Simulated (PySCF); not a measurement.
Cl$_{6}$Ga$_{2}$, singlet, at a GFN2-xTB geometry (such geometries of metal compounds can be far from the true shape).

PySCF was given this input:
```python
from pyscf import gto, scf, dft

mol = gto.M(
    atom='''
Ga    1.623644    0.000118    0.002171
Ga   -1.623644   -0.000118   -0.002171
Cl   -0.000124    1.641645    0.003067
Cl    2.576549   -0.003268    1.853255
Cl    2.581495    0.003644   -1.846358
Cl    0.000124   -1.641645   -0.003067
Cl   -2.581495   -0.003644    1.846358
Cl   -2.576549    0.003268   -1.853255
''',
    basis='sto-3g',
    charge=0,
    spin=0,
    verbose=3,
)

mf = dft.RKS(mol)
mf.xc = 'pbe0'
mf.kernel()
```

Question: What is the computed Mulliken (on the basis functions themselves) charges in atom order (PBE0/STO-3G (PySCF))?

Answer: Ga1 0.65, Ga2 0.65, Cl3 -0.17, Cl4 -0.24, Cl5 -0.24, Cl6 -0.17, Cl7 -0.24, Cl8 -0.24

Question: Predict the total energy from PBE0/STO-3G.

Answer: -6534.748709 Ha
